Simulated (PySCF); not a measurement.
PySCF input (M06-2X/def2-TZVPD):

```python
from pyscf import gto, scf, dft

mol = gto.M(
    atom='''
    B     0.61577597    0.42487701    0.03058209
    N    -0.49557235   -0.32902578   -0.02413851
    H     1.77140185    0.01022503    0.04350638
    H    -1.38127524    0.16857038   -0.02744730
    ''',
    basis='def2-tzvpd',
    charge=-1,
    spin=1,
    verbose=4,
)

mf = dft.UKS(mol, xc='m062x').density_fit(auxbasis='def2-universal-jkfit')
mf.grids.level = 4
mf.conv_tol = 1e-9
mf.max_cycle = 100
mf.max_memory = 1500
mf.kernel()
if not mf.converged:
    mf = mf.newton()
    mf.kernel(mf.make_rdm1())
for _ in range(2):
    mo, _, stable, _ = mf.stability(return_status=True)
    if stable:
        break
    mf.kernel(mf.make_rdm1(mo, mf.mo_occ))
mf.analyze()
```

Output:

```
PySCF version 2.14.0

[INPUT] verbose = 4
[INPUT] num. atoms = 4
[INPUT] num. electrons = 15
[INPUT] charge = -1
[INPUT] spin (= nelec alpha-beta = 2S) = 1
[INPUT] symmetry False subgroup None
[INPUT] Mole.unit = angstrom
[INPUT] Symbol           X                Y                Z      unit          X                Y                Z       unit  Magmom
[INPUT]  1 B      0.615775970000   0.424877010000   0.030582090000 AA    1.163647937388   0.802901185524   0.057791774417 Bohr   0.0
[INPUT]  2 N     -0.495572350000  -0.329025780000  -0.024138510000 AA   -0.936496016407  -0.621768612121  -0.045615172955 Bohr   0.0
[INPUT]  3 H      1.771401850000   0.010225030000   0.043506380000 AA    3.347464353048   0.019322506315   0.082215142871 Bohr   0.0
[INPUT]  4 H     -1.381275240000   0.168570380000  -0.027447300000 AA   -2.610231906243   0.318551850914  -0.051867879859 Bohr   0.0

nuclear repulsion = 22.677795942749
number of shells = 36
number of NR pGTOs = 126
number of NR cGTOs = 92
basis = def2-tzvpd
ecp = {}

******** <class 'pyscf.df.df_jk.DFUKS'> ********
method = DFUKS
initial guess = minao
damping factor = 0
level_shift factor = 0
DIIS = <class 'pyscf.scf.diis.CDIIS'>
diis_start_cycle = 1
diis_space = 8
diis_damp = 0
SCF conv_tol = 1e-09
SCF conv_tol_grad = None
SCF max_cycles = 100
direct_scf = False
number electrons alpha = 8  beta = 7
XC library pyscf.dft.libxc version 7.1.2
    S. Lehtola, C. Steigemann, M. J. T. Oliveira, and M. A. L. Marques,  SoftwareX 7, 1–5 (2018)
XC functionals = m062x
    Y. Zhao and D. G. Truhlar,  Theor. Chem. Acc. 120, 215 (2008)
    Y. Zhao and D. G. Truhlar,  Theor. Chem. Acc. 120, 215 (2008)
radial grids:
    Treutler-Ahlrichs [JCP 102, 346 (1995); DOI:10.1063/1.469408] (M4) radial grids

becke partition: Becke, JCP 88, 2547 (1988); DOI:10.1063/1.454033
pruning grids: <function nwchem_prune>
grids dens level: 4
symmetrized grids: False
atomic radii adjust function: <function treutler_atomic_radii_adjust>
small_rho_cutoff = 0
Set gradient conv threshold to 3.16228e-05
tot grids = 87400
******** <class 'pyscf.df.df.DF'> ********
auxbasis = def2-universal-jkfit
init E= -80.7169937240486
  alpha nocc = 8  HOMO = -0.100521606961353  LUMO = -0.00989342939904603
  beta  nocc = 7  HOMO = -0.338419051542596  LUMO = -0.100521606961346

WARN: HOMO -0.100521606961353 >= LUMO -0.100521606961346

[...]
  beta  nocc = 7  HOMO = -0.0993320724243407  LUMO = 0.12637116109766
  HOMO = 0.0344405522119  LUMO = 0.126371161098  gap/eV = 2.50156
Extra cycle  E= -80.7583212514941  delta_E= 3.2e-12  |g|= 5.79e-06  |ddm|= 3.4e-05
converged SCF energy = -80.7583212514941  <S^2> = 0.75718409  2S+1 = 2.0071712
uhf_internal: lowest eigs of H = [0.12997434 0.16275788 0.19265273]
<class 'pyscf.df.df_jk.DFUKS'> wavefunction is stable in the internal stability analysis
**** SCF Summaries ****
Total Energy =                         -80.758321251494053
Nuclear Repulsion Energy =              22.677795942749015
One-electron Energy =                 -156.761073250648252
Two-electron Energy =                   53.324956056405185
Two-electron Coulomb Energy =           65.129253189536627
DFT Exchange-Correlation Energy =      -11.804297133131444
HOMO-LUMO gap [eV] =                     2.501559285445148
**** MO energy ****
                             alpha | beta                alpha | beta
MO #1   energy= -14.4749772181667  | -14.4742380678227  occ= 1 | 1
MO #2   energy= -6.80623178609935  | -6.80329693630055  occ= 1 | 1
MO #3   energy= -0.672350335860587 | -0.666291491350075 occ= 1 | 1
MO #4   energy= -0.3331476451905   | -0.321179525065391 occ= 1 | 1
MO #5   energy= -0.219222546953089 | -0.203949540386896 occ= 1 | 1
MO #6   energy= -0.151474597830738 | -0.121588596469916 occ= 1 | 1
MO #7   energy= -0.103419957137868 | -0.0993320724243407 occ= 1 | 1
MO #8   energy= 0.0344405522118603 | 0.12637116109766   occ= 1 | 0
MO #9   energy= 0.174551459746731  | 0.185147051934868  occ= 0 | 0
MO #10  energy= 0.225131950548027  | 0.203844123612289  occ= 0 | 0
MO #11  energy= 0.240450500712141  | 0.208395386437633  occ= 0 | 0
MO #12  energy= 0.272128989522548  | 0.241683545159346  occ= 0 | 0
MO #13  energy= 0.283631625509263  | 0.248985495849632  occ= 0 | 0
MO #14  energy= 0.300816931498181  | 0.257148358929931  occ= 0 | 0
MO #15  energy= 0.302746120815597  | 0.289049930907489  occ= 0 | 0
MO #16  energy= 0.326116074923739  | 0.293974190250269  occ= 0 | 0
MO #17  energy= 0.330542618101025  | 0.304562803737258  occ= 0 | 0
MO #18  energy= 0.370627500610485  | 0.338415859849858  occ= 0 | 0
MO #19  energy= 0.37453683609078   | 0.354082219063673  occ= 0 | 0
MO #20  energy= 0.378711910158503  | 0.356135575445811  occ= 0 | 0
MO #21  energy= 0.398420592561155  | 0.384458267352546  occ= 0 | 0
MO #22  energy= 0.427604542110435  | 0.403931191799847  occ= 0 | 0
MO #23  energy= 0.449604197865868  | 0.431217705112164  occ= 0 | 0
MO #24  energy= 0.479099007557259  | 0.463584470259443  occ= 0 | 0
MO #25  energy= 0.518624627996047  | 0.501197643619886  occ= 0 | 0
MO #26  energy= 0.526677536332491  | 0.503734559372623  occ= 0 | 0
MO #27  energy= 0.539151576047849  | 0.520561017693685  occ= 0 | 0
MO #28  energy= 0.589264260678848  | 0.571929640933835  occ= 0 | 0
MO #29  energy= 0.596642199105248  | 0.58739859837027   occ= 0 | 0
MO #30  energy= 0.612167170557372  | 0.596318253005755  occ= 0 | 0
MO #31  energy= 0.639383854462272  | 0.627271814899647  occ= 0 | 0
MO #32  energy= 0.690238846651338  | 0.685170049261039  occ= 0 | 0
MO #33  energy= 0.712524798196656  | 0.709244166681092  occ= 0 | 0
MO #34  energy= 0.755106455732939  | 0.739010322478082  occ= 0 | 0
MO #35  energy= 0.800642496422083  | 0.789842949083381  occ= 0 | 0
MO #36  energy= 0.810488428515789  | 0.803827432097687  occ= 0 | 0
MO #37  energy= 0.829822176641515  | 0.812895003662709  occ= 0 | 0
MO #38  energy= 0.843628640801476  | 0.839456207751105  occ= 0 | 0
MO #39  energy= 0.899008370231654  | 0.877047071071711  occ= 0 | 0
MO #40  energy= 0.921491392609594  | 0.910843962823941  occ= 0 | 0
MO #41  energy= 0.924878503896822  | 0.914149946088262  occ= 0 | 0
MO #42  energy= 0.961537978870021  | 0.958486172528797  occ= 0 | 0
MO #43  energy= 1.09067472193012   | 1.07027155695429   occ= 0 | 0
MO #44  energy= 1.10109561274664   | 1.09198753975605   occ= 0 | 0
MO #45  energy= 1.15925447088515   | 1.1572978330068    occ= 0 | 0
MO #46  energy= 1.25642738039984   | 1.26959163819875   occ= 0 | 0
MO #47  energy= 1.33545515846977   | 1.34825076739329   occ= 0 | 0
MO #48  energy= 1.43802991315974   | 1.4462475764346    occ= 0 | 0
MO #49  energy= 1.54675711784573   | 1.53759521466385   occ= 0 | 0
MO #50  energy= 1.54824707166809   | 1.54393223793405   occ= 0 | 0
MO #51  energy= 1.63135620276347   | 1.62909575274071   occ= 0 | 0
MO #52  energy= 1.6543846339638    | 1.65736215182281   occ= 0 | 0
MO #53  energy= 1.65724694507231   | 1.65828779938333   occ= 0 | 0
MO #54  energy= 1.84351529395699   | 1.85099057377675   occ= 0 | 0
MO #55  energy= 1.95480607723044   | 1.96147663665753   occ= 0 | 0
MO #56  energy= 1.96975913198189   | 1.97589283075616   occ= 0 | 0
MO #57  energy= 1.98234755653308   | 1.98647996826498   occ= 0 | 0
MO #58  energy= 2.07238882945442   | 2.09385594395573   occ= 0 | 0
MO #59  energy= 2.14528669465338   | 2.183623348115     occ= 0 | 0
MO #60  energy= 2.1648554085417    | 2.18626102070106   occ= 0 | 0
MO #61  energy= 2.18830743805345   | 2.19961724252979   occ= 0 | 0
MO #62  energy= 2.24366422132833   | 2.26812802720191   occ= 0 | 0
MO #63  energy= 2.26818633899174   | 2.29205411366358   occ= 0 | 0
MO #64  energy= 2.29434673560005   | 2.31363713076214   occ= 0 | 0
MO #65  energy= 2.34155364853054   | 2.34336698082141   occ= 0 | 0
MO #66  energy= 2.46015222628298   | 2.46638933442539   occ= 0 | 0
MO #67  energy= 2.48532453940057   | 2.49052494070696   occ= 0 | 0
MO #68  energy= 2.53559445593798   | 2.53719762203174   occ= 0 | 0
MO #69  energy= 2.62395187821762   | 2.63480508397738   occ= 0 | 0
MO #70  energy= 2.67744160022201   | 2.68768415824043   occ= 0 | 0
MO #71  energy= 2.81804561939742   | 2.82130135562924   occ= 0 | 0
MO #72  energy= 2.93284000995848   | 2.95693268933015   occ= 0 | 0
MO #73  energy= 2.97358005266642   | 2.97740396650132   occ= 0 | 0
MO #74  energy= 3.04061962643523   | 3.04133609221231   occ= 0 | 0
MO #75  energy= 3.20592310427347   | 3.2123360537314    occ= 0 | 0
MO #76  energy= 3.38522186916719   | 3.39343928795683   occ= 0 | 0
MO #77  energy= 3.46316585332138   | 3.47980179625298   occ= 0 | 0
MO #78  energy= 3.66815788581812   | 3.66959375422187   occ= 0 | 0
MO #79  energy= 4.36154883789256   | 4.35862978263286   occ= 0 | 0
MO #80  energy= 4.51212292114499   | 4.5099094195725    occ= 0 | 0
MO #81  energy= 4.61955220831816   | 4.61471131411045   occ= 0 | 0
MO #82  energy= 4.81306563736341   | 4.8145097840243    occ= 0 | 0
MO #83  energy= 4.96756390718675   | 4.9651320346091    occ= 0 | 0
MO #84  energy= 4.98294272365034   | 4.97990722157473   occ= 0 | 0
MO #85  energy= 5.02518016140643   | 5.02910761121241   occ= 0 | 0
MO #86  energy= 5.06763308543074   | 5.06866777139897   occ= 0 | 0
MO #87  energy= 5.19742251708841   | 5.19529796573133   occ= 0 | 0
MO #88  energy= 5.27429588110928   | 5.27716914266546   occ= 0 | 0
MO #89  energy= 5.44366620174517   | 5.44849859638806   occ= 0 | 0
MO #90  energy= 5.85409839857226   | 5.85598980514707   occ= 0 | 0
MO #91  energy= 14.6674078463119   | 14.6759276267796   occ= 0 | 0
MO #92  energy= 32.3227534275553   | 32.3219268285789   occ= 0 | 0

To work with the spin densities directly, `use mulliken_meta_spin()` only printing them here.

 ** Mulliken spin pop alpha/beta on meta-lowdin orthogonal AOs **
 ** Mulliken Spin Density (per AO)  **
spin_pop of  0 B 1s        0.00004
spin_pop of  0 B 2s        0.19685
spin_pop of  0 B 3s        0.03839
spin_pop of  0 B 4s        0.00770
spin_pop of  0 B 5s        0.01478
spin_pop of  0 B 6s        0.01285
spin_pop of  0 B 2px       0.00467
```
